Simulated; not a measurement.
Consider the ligand exchange at a B–N bond: `BN([SiH3])CC=C` + `O[SiH2]F` → `BO[SiH2]F` + `C=CCN[SiH3]`.

Program: an electronic-structure code. Geometries: PBE0-D4/def2-TZVP. ΔE: electronic, gas phase. CCSD(T)/CBS adds triple-zeta CCSD(T) − MP2 to the extrapolated MP2 energy (def2 sets, frozen cores). Functionals use def2-TZVPP. Each species was taken in one conformer, which may not be the lowest.

| level | ΔE (kJ/mol) |
| --- | --- |
| BLYP-D4 | 13.6 |
| ωB97X-V | 10.7 |
| PBE0 | 11.4 |
| MP2/def2-TZVPP | 18.8 |

(1) What does CCSD(T)/CBS give? (Estimate.)

Largest T1 diagnostic among the species: 0.013.

Answers

(1) Computed: +15.1 kJ/mol. The listed levels differ from it by -1.5, -4.4, -3.7, 3.7 kJ/mol.

At CCSD(T), def2-SVP lies −4.6 kJ/mol from the extrapolated value and def2-TZVPP +0.6 kJ/mol. From BLYP to BHLYP (50 % exact exchange), in def2-TZVPP and without D4, ΔE moves by −3.8 kJ/mol.

CCSD(T)/CBS has its own doubt, a few kJ/mol and more with outer-core shells, so smaller differences from it don't rank the levels.

Wall-clock times of runs on species here (6 to 16 atoms): BLYP-D4/def2-TZVPP single point (4 runs), 1.2 to 2.9 s each; CCSD(T)/def2-TZVPP single point (4 runs), 16 s to 6.2 min each. They ran on 2 to 4 threads of AMD EPYC 9R45 or Arm Neoverse V1 (where recorded). Some hosts were shared, and the program was a development build.
